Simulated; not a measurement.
All-electron atom: U2+ in [Xe] 4f14 5d10 5f4 6s1.5 6p6 7s0.5 (fractional occupations, a model configuration).

Calculated with a radial shooting solver on a logarithmic mesh with Libxc functionals: scalar-relativistic Kohn-Sham, LDA (Slater exchange, Perdew-Zunger correlation), spin-polarised, spherical densities, finite nucleus; open shells are filled with parallel spins first (spin-orbit coupling, left out, can overturn this in heavy ions); Fermi nuclear charge, rms radius 5.8571 fm.

Energy parts (eV):
| part | energy |
|---|---|
| total | -760453.09 |
| kinetic | 892755.15 |
| electron-nucleus | -1922984.24 |
| Hartree | 282231.19 |
| exchange-correlation | -12455.19 |

Orbitals (lengths in bohr, moments of r in powers of bohr):
orbital,occ.,eigenvalue (eV),<r^4>,<r^2>,<r>
1s up,1,-115846.0,1.965e-07,0.0002623,0.01367
1s down,1,-115846.0,1.965e-07,0.0002623,0.01367
2s up,1,-21674.08,0.00002690,0.003917,0.05736
2s down,1,-21674.04,0.00002690,0.003917,0.05736
2p up,3,-18031.04,0.00002443,0.003498,0.05341
2p down,3,-18031.01,0.00002443,0.003498,0.05341
3s up,1,-5480.825,0.0009493,0.02509,0.1480
3s down,1,-5480.484,0.0009492,0.02509,0.1480
3p up,3,-4468.911,0.001130,0.02687,0.1522
3p down,3,-4468.561,0.001130,0.02687,0.1521
3d up,5,-3585.948,0.0008717,0.02237,0.1384
3d down,5,-3585.663,0.0008716,0.02237,0.1384
4s up,1,-1404.081,0.01922,0.1159,0.3205
4s down,1,-1403.805,0.01922,0.1159,0.3206
4p up,3,-1073.235,0.02667,0.1353,0.3452
4p down,3,-1072.975,0.02666,0.1352,0.3452
4d up,5,-738.9732,0.03355,0.1476,0.3582
4d down,5,-738.6910,0.03352,0.1476,0.3582
4f up,7,-384.4038,0.03881,0.1474,0.3547
4f down,7,-384.0226,0.03871,0.1472,0.3546
5s up,1,-321.5622,0.3484,0.4982,0.6677
5s down,1,-320.3719,0.3460,0.4967,0.6666
5p up,3,-219.1357,0.5779,0.6355,0.7525
5p down,3,-217.5975,0.5727,0.6328,0.7508
5d up,5,-111.3458,1.211,0.8936,0.8868
5d down,5,-109.3867,1.199,0.8883,0.8841
6s up,1,-61.4550,8.417,2.425,1.474
6s down,0.5,-59.1191,8.642,2.452,1.481
6p up,3,-36.9184,20.05,3.681,1.811
6p down,3,-34.9972,21.10,3.767,1.831
5f up,4,-16.6069,15.74,2.688,1.476
7s up,0.5,-15.5748,255.3,13.44,3.479
7s down,0,-14.6642,278.2,13.98,3.544
5f down,0,-14.4516,18.85,2.870,1.515

The highest occupied level is 7s up at -15.575 eV. Summed over all electrons, <r^2> = 62.22 bohr^2, which gives a Langevin (diamagnetic) susceptibility term of -49.3 x 10^-6 cm^3/mol. Spin moment in Bohr magnetons: 5. The density falls to 0.001 e/bohr^3 at r = 4.13 bohr.

Timing: the run behind this took 0.34 s of wall time on one thread (processor not recorded).
